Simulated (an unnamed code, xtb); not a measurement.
One start relaxed at several levels (xtb for GFN2-xTB, else the unnamed code in def2-TZVP with def2 ECPs; the unnamed code runs restricted): HfOF2, start shape: pyramidal, angles summing to 284°.

```xyz
4

Hf     0.2872     0.6370     0.6224
O     -0.1816     1.2594    -1.4870
F     -1.7303    -0.6439     0.8949
F      1.6246    -1.2526    -0.0304
```
Charge 0, spin multiplicity 1.

Bonds are judged by distance (1.2 times the sum of covalent radii, 1.32 for bridging hydrogen, 1.5 where pieces are held stiffly; atoms across a flat four-ring of two O, N, S or halogen bridges, and doubly bridged s-block atoms, are not joined).

| level | first stationary point | lowering from it (kcal/mol) | final structure | point group | F–Hf bonds (Å) | Hf–O bonds (Å) | lowest mode (cm⁻¹) | rough cost (core-s, shared machine) |
|---|---|---|---|---|---|---|---|---|
| GFN2-xTB | minimum | 0.0 | same bonds, pyramidal, angles summing to 323° | Cs | 1.866 | 1.763 | 107 | - |
| PBE0-D3(BJ) | minimum | 0.0 | same bonds, pyramidal, angles summing to 338° | Cs | 1.928 | 1.754 | 106 | 80 |

Spin–orbit coupling is left out, which matters for heavy atoms.
